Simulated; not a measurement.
Consider the hydrogenolysis of the Si–B bond: `CB[Si]1(N)C=N1` + H₂ → `N[SiH]1C=N1` + `BC`.

Calculated with an electronic-structure code (gas phase, PBE0-D4/def2-TZVP geometries, no zero-point term in ΔE). CCSD(T)/CBS adds triple-zeta CCSD(T) − MP2 to the extrapolated MP2 energy (def2 sets, frozen cores). This one scheme is used for every species. Functionals use def2-TZVPP. B3LYP here is the variant with VWN-RPA as its local correlation; programs differ in this. Each species was taken in one conformer, which may not be the lowest.

Question: Is it downhill or uphill in electronic energy at CCSD(T)/CBS, and by how much? (An estimate is asked.)

Answer: the program gave: Downhill: ΔE = -23.4 kJ/mol.

Question: What do these levels give: PBE-D4, ωB97M-V, B2PLYP, r2SCAN, B3LYP, HF/def2-TZVPP, SCS-MP2/def2-TZVPP, CCSD/def2-TZVPP, CCSD(T)/def2-TZVPP, HF/CBS(def2), MP2/CBS(def2), CCSD/CBS(def2)? (Best estimate.)

Answer: the program gave: PBE-D4 3.2, ωB97M-V -28.2, B2PLYP -28.2, r2SCAN -10.6, B3LYP -29.1, HF/def2-TZVPP -67.6, SCS-MP2/def2-TZVPP -33.3, CCSD/def2-TZVPP -32.9, CCSD(T)/def2-TZVPP -23.6, HF/CBS(def2) -68.6, MP2/CBS(def2) -24.9, CCSD/CBS(def2) -32.7 kJ/mol.

Largest T1 diagnostic among the species: 0.018.

In def2-TZVPP, CCSD(T) changes the Hartree–Fock value by +44.0 kJ/mol (the triples alone add +9.3 kJ/mol) and MP2 changes it by +42.6 kJ/mol. The D4 term adds +11.7 kJ/mol with B3LYP and +6.8 kJ/mol with PBE0; it sums over pairs of atoms, weighted by their polarisabilities, and B3LYP, whose exchange is more repulsive, gets the larger term. From PBE to PBE0 (25 % exact exchange), in def2-TZVPP and without D4, ΔE moves by −15.7 kJ/mol.

Wall times of runs on species here (2 to 13 atoms): PBE-D4/def2-TZVPP single point (4 runs), 0.1 to 2.8 s each on 2 to 4 threads; B97M-V/def2-TZVPP single point (3 runs), 0.15 to 7.5 s each on 2 threads; PBE0-D4/def2-TZVP relaxation (4 runs), 0.15 s to 1.9 min each on 2 to 4 threads; PBE0-D4/def2-TZVP vibrational analysis (3 runs), 0.15 s to 1.7 min each on 2 threads. They ran on Arm Neoverse V1 or Arm Neoverse V2 (where recorded). Some hosts were shared, and the program was a development build.
